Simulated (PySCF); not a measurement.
PySCF input:

```python
from pyscf import gto, scf, dft

mol = gto.M(
    atom='''
    Si    0.02140107    1.02022011    0.84664514
    H    -0.40794717    1.93007904   -0.32552620
    Si    0.00549076   -0.85528764   -0.60906971
    H     0.94334175   -0.85267924   -1.79613590
    H    -1.29793525   -1.23844494   -1.27462855
    H     0.38605502   -2.14800945    0.07023460
    ''',
    basis='def2-tzvpd',
    charge=-1,
    spin=1,
    verbose=4,
)

mf = scf.UHF(mol).density_fit(auxbasis='def2-universal-jkfit')
mf.conv_tol = 1e-9
mf.max_cycle = 100
mf.max_memory = 1500
mf.kernel()
if not mf.converged:
    mf = mf.newton()
    mf.kernel(mf.make_rdm1())
for _ in range(2):
    mo, _, stable, _ = mf.stability(return_status=True)
    if stable:
        break
    mf.kernel(mf.make_rdm1(mo, mf.mo_occ))
mf.analyze()
```

Problem. Predict the final energy.

Solution. -580.17257 Eh (HF/def2-TZVPD).
